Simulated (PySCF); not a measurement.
# NMR data sheet: C2H4F2OSi

- Formula: C2H4F2OSi
- SMILES: C=CO[SiH](F)F
- Point group of the computed structure: C1
- Degrees of unsaturation: 1
- Carbon signals: 2
- Proton signals: 4

Numbering as in the mapped SMILES `[CH2:1]=[CH:2][O:3][SiH:4]([F:5])[F:6]`; H(Xn) means a hydrogen on atom n. Ha(C1) is cis to O3; Hb(C1) is trans to O3.

- GFN2-xTB structure
- GIAO PBE0/pcSseg-1 shieldings
- code: PySCF 2.14
- rapidly exchanging positions averaged, no solvent, one conformer, non-relativistic

References, each an isolated molecule treated in the same way: 1H (31.72 ppm) and 13C (186.93 ppm) and 29Si (349.16 ppm) against TMS; CFCl3 for 19F (170.95 ppm); 17O (336.08 ppm) vs H2O.

```tsv
carbon	δC, type	δH (multiplicity)	HMBC from (2–3 bonds)	span of the C tensor (ppm)
C1	104.9, CH2	Hb(C1) 4.78 (m); Ha(C1) 5.14 (m)	H(C2)	188
C2	150.0, CH	6.93 (m)	Ha(C1), Hb(C1), H(Si4)	185
```

Other nuclei:
| atoms | nucleus | environment | δ (ppm) | σ (ppm) |
| --- | --- | --- | --- | --- |
| H(Si4) | 1H | hydrogen on a silicon bonded to 2 F, O | 4.16 | 27.55 |
| F5/F6 | 19F | fluorine bonded to Si | -149.7 | 320.7 |
| Si4 | 29Si | silicon bonded to 2 F, O, H | -74.0 | 423.2 |
| O3 | 17O | oxygen bonded to C, Si | 135.5 | 200.6 |

- Carbon types of the structure: 1 × CH, 1 × CH2, leaving 1 H on heteroatoms.
- δC 150.0: alkene carbon bearing oxygen; an sp2 carbon further deshielded by the attached heteroatom.
- δC 104.9: β carbon of an enol-ether or enamine type C=C; the O or N lone pair pushes π density onto this β carbon and shields it.
- δH 6.93: hydrogen on an alkene carbon bearing oxygen; attached to an sp2 carbon and in the plane of the double bond.
- δH 5.14, 4.78: hydrogen on a β carbon of an enol-ether or enamine type C=C.
- δH 4.16: hydrogen on a silicon bonded to 2 F, O.

Splittings by 19F in the carbon and heteronuclear signals aren't shown, as no couplings were computed. Shifts are as computed. Against solution values, carbons near 30 ppm lie about +3 ppm off and those near 130 ppm about +5 ppm (rms about the fit 2.1 ppm; single classes can miss by 10 ppm). Of 1328 compounds with measured shifts, 309 miss one by over three times the rms of a fit or turn the order of signals round; such compounds aren't used in these exercises. Signals without a measured value on file couldn't be tested in this way; 1H shifts scatter by 0.2 ppm about their fit, and single ones miss by 0.5 ppm. Unscaled 19F shifts against computed CFCl3 carry errors that often reach 10 to 50 ppm. Experimental scales use liquid or dissolved standards, which lie at an offset from isolated H2O (liquid H2O: subtract about 36 ppm). No couplings were computed; multiplicities are counted from neighbouring protons, with m where these are inequivalent, close in shift, in a saturated or five-membered ring or joined by F or P, and br s for small geminal =CH2 splittings.

The PBE0/pcSseg-1 NMR shielding run behind this (10 atoms in its input) took 7.8 s on one thread of Arm Neoverse V2, with a peak memory of 0.62 GiB. The host was shared, so the time is rough.
